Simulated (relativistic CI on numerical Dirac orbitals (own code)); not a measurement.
# Ions with 76 electrons, Os to Pa¹⁵⁺

Method of calculation: Dirac-Coulomb-Breit CI, KLI orbitals optimised for each configuration, a model potential for QED, unscaled Slater integrals (own radial code, finite nucleus).

Configurations in the expansion (outside the closed core [Kr] 4d10 4f14 5s2): 5p6 5d8, 5p6 5d6 6s2, 5p6 5d7 6s, 5p6 5d7 5f, 5p5 5d9, 5p6 5d7 6p, 5p4 5d10. Levels of other configurations are missing.

Energies above each ion's lowest level, in eV. Levels are followed by their leading LS label, which can pass from one level to another where the coupling changes.

| Ion | 5p6 5d7 6s 5F_5 | 5p6 5d8 3F_4 | 5p6 5d8 1D_2 | 5p6 5d8 3F_3 | 5p6 5d8 3P_2 | 5p6 5d8 3P_0 | 5p6 5d8 3P_1 |
| --- | --- | --- | --- | --- | --- | --- | --- |
| Os | 0.29316 |  |  |  |  |  |  |
| Hg⁴⁺ | 10.479 | 0 | 1.0441 | 1.7476 | 2.7163 | 2.7971 | 3.3395 |
| Tl⁵⁺ | 15.097 | 0 | 1.1436 | 2.1113 | 3.1889 | 3.0948 | 3.8574 |
| Pb⁶⁺ | 20.056 | 0 | 1.2274 | 2.5052 | 3.6782 | 3.3658 | 4.381 |
| Bi⁷⁺ | 25.325 | 0 | 1.3012 | 2.9308 | 4.1913 | 3.6194 | 4.9227 |
| At⁹⁺ | ? | ? | ? | ? | ? | ? | ? |
| Rn¹⁰⁺ | 42.763 | 0 | 1.4879 | 4.414 | 5.9099 | 4.3145 | 6.7111 |
| Fr¹¹⁺ | 49.065 | 0 | 1.5429 | 4.9824 | 6.5507 | 4.5307 | 7.3728 |
| Ra¹²⁺ | 55.589 | 0 | 1.5956 | 5.5904 | 7.2289 | 4.7413 | 8.0715 |
| Ac¹³⁺ | 62.32 | 0 | 1.6464 | 6.2395 | 7.9466 | 4.9469 | 8.8092 |
| Th¹⁴⁺ | 69.257 | 0 | 1.6957 | 6.9315 | 8.7055 | 5.1483 | 9.588 |
| Pa¹⁵⁺ | 76.374 | 0 | 1.7438 | 7.6678 | 9.5075 | 5.3458 | 10.41 |

(1) Fill in the row of At⁹⁺.

In the calculation the lowest level changes from 5p6 5d6 6s2 5D_4 to 5p6 5d8 3F_4 at Hg⁴⁺.

Between Z = 88 and 91 the energy of 5p6 5d7 6s 5F_5 follows a local power law Z^9.5. For orientation: electrostatic splittings inside a shell grow about linearly with the screened charge, excitations that change n as its square, and fine structure as its fourth power; written in Z itself the exponents are larger, since the screened charge grows faster in proportion.

The members near neutrality are the least accurate: they can be off by several eV, miss lower levels of configurations outside the list, or start from a wrong lowest level.

Answers

(1) 5p6 5d7 6s 5F_5 36.694, 5p6 5d8 3F_4 0, 5p6 5d8 1D_2 1.4299, 5p6 5d8 3F_3 3.8836, 5p6 5d8 3P_2 5.3045, 5p6 5d8 3P_0 4.0914, 5p6 5d8 3P_1 6.084 (eV).

Cost: 12 timed runs behind this needed 0.58 to 0.86 s of wall time each (median 0.6 s), on one thread (processor not recorded).
